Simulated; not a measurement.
Species: neutral neodymium. Configuration: [Xe] 4f4 5d2 (not the ground configuration).

All-electron calculation, Dirac Kohn-Sham, PBE, spin-unpolarised, spherical densities, point nucleus; open shells fill j = l - 1/2 first. Program: a radial shooting solver on a logarithmic mesh with Libxc functionals.

Energy parts (eV):
part                      energy
total                 -262039.73
kinetic                282620.00
electron-nucleus      -640393.21
Hartree                101806.89
exchange-correlation    -6073.41

Orbitals (lengths in bohr, moments of r in powers of bohr; <r^-3> diverges for s and p1/2):
| orbital | occ. | eigenvalue (eV) | <r^4> | <r^-3> | <1/r> | small-component weight |
|---|---|---|---|---|---|---|
| 1s1/2 | 2 | -43361.45 | 1.526e-06 | - | 66.06 | 4.95e-02 |
| 2s1/2 | 2 | -7008.547 | 0.0002479 | - | 15.64 | 1.08e-02 |
| 2p1/2 | 2 | -6629.966 | 0.0001551 | - | 15.61 | 1.09e-02 |
| 2p3/2 | 4 | -6109.882 | 0.0001966 | 7950 | 14.03 | 1.02e-02 |
| 3s1/2 | 2 | -1519.060 | 0.009926 | - | 5.665 | 3.36e-03 |
| 3p1/2 | 2 | -1357.490 | 0.009164 | - | 5.578 | 3.30e-03 |
| 3p3/2 | 4 | -1253.670 | 0.01096 | 1633 | 5.182 | 3.10e-03 |
| 3d3/2 | 4 | -972.5022 | 0.008219 | 270.2 | 5.051 | 2.98e-03 |
| 3d5/2 | 6 | -950.0630 | 0.008688 | 243.9 | 4.951 | 2.93e-03 |
| 4s1/2 | 2 | -300.6256 | 0.2522 | - | 2.353 | 1.04e-03 |
| 4p1/2 | 2 | -239.6595 | 0.2934 | - | 2.247 | 9.74e-04 |
| 4p3/2 | 4 | -217.1453 | 0.3498 | 355.1 | 2.115 | 9.09e-04 |
| 4d3/2 | 4 | -116.9960 | 0.5322 | 49.00 | 1.895 | 7.56e-04 |
| 4d5/2 | 6 | -113.0164 | 0.5637 | 43.74 | 1.862 | 7.38e-04 |
| 4f5/2 | 4 | -0.1040 | 93.51 | 4.849 | 1.229 | 3.62e-04 |
| 5s1/2 | 2 | -38.3903 | 9.074 | - | 0.8987 | 2.19e-04 |
| 5p1/2 | 2 | -22.2872 | 16.33 | - | 0.7834 | 1.69e-04 |
| 5p3/2 | 4 | -19.3250 | 20.65 | 45.95 | 0.7349 | 1.52e-04 |
| 5d3/2 | 2 | -0.9823 | 1222 | 1.557 | 0.3557 | 3.68e-05 |

The highest occupied level is 4f5/2 at -0.104 eV. Summed over all electrons, <r^2> = 88.85 bohr^2, which gives a Langevin (diamagnetic) susceptibility term of -70.4 x 10^-6 cm^3/mol. The density falls to 0.001 e/bohr^3 at r = 4.77 bohr.

Empty levels of this run are not shown, since the potential may be unsettled where no density lies.

Time and hardware: the calculation behind this took 0.44 s (wall time) on one thread of Arm Neoverse N1. The host was shared with other jobs, which can slow a run.
